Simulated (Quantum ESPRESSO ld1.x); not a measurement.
The numbers below are computed, except where a source is named.
U LXXVI, 17 electrons, occupied as [Ne] 3s2 3p5 (the NIST ground configuration).

Level of theory: scalar-relativistic Kohn-Sham, LDA (Slater exchange, Perdew-Zunger correlation), spin-polarised, spherical densities, point nucleus; open shells are filled with parallel spins first (ld1.x of Quantum ESPRESSO 7.5).

Energy parts (hartree):
| part | energy |
|---|---|
| total | -20914.421 |
| kinetic | 25693.658 |
| electron-nucleus | -48216.208 |
| Hartree | 1822.853 |
| exchange-correlation | -214.724 |

Orbitals (lengths in bohr, moments of r in powers of bohr; r(90%) holds 90 % of the orbital's charge):
| orbital | occ. | eigenvalue (hartree) | <1/r> | <r^2> | r(90%) | <r> |
|---|---|---|---|---|---|---|
| 1s up | 1 | -4509.00 | 123.0 | 0.0002614 | 0.0253 | 0.01364 |
| 1s down | 1 | -4508.80 | 123.0 | 0.0002614 | 0.0253 | 0.01364 |
| 2s up | 1 | -1034.99 | 29.21 | 0.003842 | 0.0887 | 0.05685 |
| 2s down | 1 | -1034.83 | 29.21 | 0.003841 | 0.0886 | 0.05684 |
| 2p up | 3 | -900.715 | 24.35 | 0.003414 | 0.0862 | 0.05284 |
| 2p down | 3 | -900.520 | 24.35 | 0.003414 | 0.0862 | 0.05284 |
| 3s up | 1 | -409.305 | 11.50 | 0.02218 | 0.203 | 0.1393 |
| 3s down | 1 | -408.883 | 11.49 | 0.02218 | 0.203 | 0.1393 |
| 3p up | 3 | -370.768 | 10.13 | 0.02294 | 0.209 | 0.1408 |
| 3p down | 2 | -370.347 | 10.12 | 0.02296 | 0.209 | 0.1408 |
| 3d up | 0 | -344.048 | 9.401 | 0.01815 | 0.191 | 0.1255 |
| 3d down | 0 | -343.674 | 9.403 | 0.01815 | 0.191 | 0.1255 |
| 4s up | 0 | -215.064 | 5.982 | 0.07769 | 0.371 | 0.2625 |
| 4s down | 0 | -214.895 | 5.978 | 0.07778 | 0.371 | 0.2626 |

The highest occupied level is 3p down at -10077.6 eV. Summed over all electrons, <r^2> = 0.1878 bohr^2, which gives a Langevin (diamagnetic) susceptibility term of -0.149 x 10^-6 cm^3/mol. For comparison, the ionisation energy in NIST's Atomic Spectra Database is 9870 eV (theoretical). In exact Kohn-Sham theory the highest level is minus the ionisation energy; the functional's error, spin-orbit coupling or QED terms that a run lacks, the filling of open shells and the uncertainty of a tabulated value can all part the two. Spin moment in Bohr magnetons: 1. The density falls to 0.001 e/bohr^3 at r = 0.46 bohr.

Beside tabulated values, note that scalar-relativistic runs lack spin-orbit coupling.

Run time: the run behind this took 0.63 s of wall time on one thread (processor not recorded).
